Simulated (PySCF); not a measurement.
lithium fluoride (FLi), singlet, at a GFN2-xTB geometry (such geometries of metal compounds can be far from the true shape).

Input for PySCF:
```python
from pyscf import gto, scf, dft

mol = gto.Mole()
mol.atom = '''
    Li   -0.00000000   -0.00000000   -1.14043347
    F     0.00000000    0.00000000    0.38014449
'''
mol.basis = 'def2-tzvp'
mol.verbose = 4
mol.build()

mf = dft.RKS(mol)
mf.xc = 'm062x'
mf.kernel()
```

Q: What does this run give for the total energy, HOMO energy, number of basis functions, dipole moment, Mulliken (on the basis functions themselves) charges in atom order, HOMO-LUMO gap?

A: 
```yaml
total_energy: -214.857633 Ry
HOMO energy: -9.95 eV
number_of_basis_functions: 45
dipole_moment: 6.13 D
Mulliken (on the basis functions themselves) charges in atom order: Li1 0.79, F2 -0.79
HOMO-LUMO gap: 8.83 eV
```
